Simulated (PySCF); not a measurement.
**Ga2SiH5ClO4**

The system: Ga2SiH5ClO4, a molecule; neutral, singlet. The structure, one conformer, was relaxed in the gas phase by PBE0-D3(BJ)/def2-SVP. No frequency run checks that it is a minimum.

SMILES: [OH][Ga]([OH])[O][Ga]([OH])[SiH2]Cl

Coordinates in Å:
```
O1      3.858    0.716    0.519
Ga2     2.109    0.643    0.759
O3      1.416    1.136    2.326
O4      1.013    0.030   -0.508
Ga5    -0.708   -0.349   -0.177
O6     -1.119   -0.369    1.568
Si7    -2.305   -0.690   -1.920
Cl8    -4.179   -0.974   -1.082
H9      4.122    0.391   -0.349
H10     0.469    1.310    2.266
H11    -0.357   -0.463    2.155
H12    -1.951   -1.893   -2.727
H13    -2.358    0.495   -2.823
```

Shieldings: GIAO PBE0/pcSseg-1. Shifts are against computed references at the same level: H TMS (σ 31.27 ppm), Si TMS (σ 352.0 ppm). Core levels by delta-SCF with SCAN, pcX-2 on the ionised atom and pcseg-1 elsewhere, spin-free X2C (2p3/2 is the spin-free 2p value less a third of a first-order spin-orbit splitting); from the vacuum level, for chosen atoms.

Give the NMR and core-level values of the distinct atoms.


```json
{"atoms": "O1", "bonded to": "1 Ga + 1 H", "σ (ppm)": "305.5", "δ (ppm)": "-", "core level (eV)": "1s 538.25"}
{"atoms": "Ga2", "bonded to": "3 O", "σ (ppm)": "1479.4", "δ (ppm)": "-", "core level (eV)": "-"}
{"atoms": "O3", "bonded to": "1 Ga + 1 H", "σ (ppm)": "271.2", "δ (ppm)": "-", "core level (eV)": "1s 538.09"}
{"atoms": "O4", "bonded to": "2 Ga", "σ (ppm)": "186.8", "δ (ppm)": "-", "core level (eV)": "1s 536.90"}
{"atoms": "Ga5", "bonded to": "2 O + 1 Si", "σ (ppm)": "1429.0", "δ (ppm)": "-", "core level (eV)": "-"}
{"atoms": "O6", "bonded to": "1 Ga + 1 H", "σ (ppm)": "219.1", "δ (ppm)": "-", "core level (eV)": "1s 537.74"}
{"atoms": "Si7", "bonded to": "1 Cl + 1 Ga + 2 H", "σ (ppm)": "385.2", "δ (ppm)": "-33.2", "core level (eV)": "2p3/2 108.03"}
{"atoms": "Cl8", "bonded to": "1 Si", "σ (ppm)": "1051.4", "δ (ppm)": "-", "core level (eV)": "-"}
{"atoms": "H9", "bonded to": "1 O", "σ (ppm)": "29.82", "δ (ppm)": "1.44", "core level (eV)": "-"}
{"atoms": "H10", "bonded to": "1 O", "σ (ppm)": "29.81", "δ (ppm)": "1.46", "core level (eV)": "-"}
{"atoms": "H11", "bonded to": "1 O", "σ (ppm)": "28.74", "δ (ppm)": "2.53", "core level (eV)": "-"}
{"atoms": "H12", "bonded to": "1 Si", "σ (ppm)": "25.95", "δ (ppm)": "5.32", "core level (eV)": "-"}
{"atoms": "H13", "bonded to": "1 Si", "σ (ppm)": "25.94", "δ (ppm)": "5.33", "core level (eV)": "-"}
```

Values are those of this one static structure; atoms that internal rotation interchanges would show their mean in an NMR spectrum.

Which of O1, O3, O4, O6 holds its core electrons tightest, and by how much against the loosest?

O1 (bonded to 1 Ga + 1 H), by 1.36 eV over O4 (bonded to 2 Ga).

By CAM-B3LYP/def2-SVPD (TDDFT singlets, Tamm-Dancoff triplets, ionisation by delta-SCF), where does absorption start, and what does vertical ionisation take?

The lowest singlet lies at 5.94 eV (f 0.034), the strongest of the first 6 at 6.15 eV (f 0.197), the lowest triplet at 5.08 eV; vertical ionisation takes 10.49 eV.

Shieldings and excitations lack spin-orbit coupling, which matters at and next to atoms heavier than Zn.

The 3 runs behind this took 8.1 min in all, one thread each of AMD EPYC 7R43 64-Core on a shared host, launched as `OMP_NUM_THREADS=1 python cluster_run.py task.json out`.
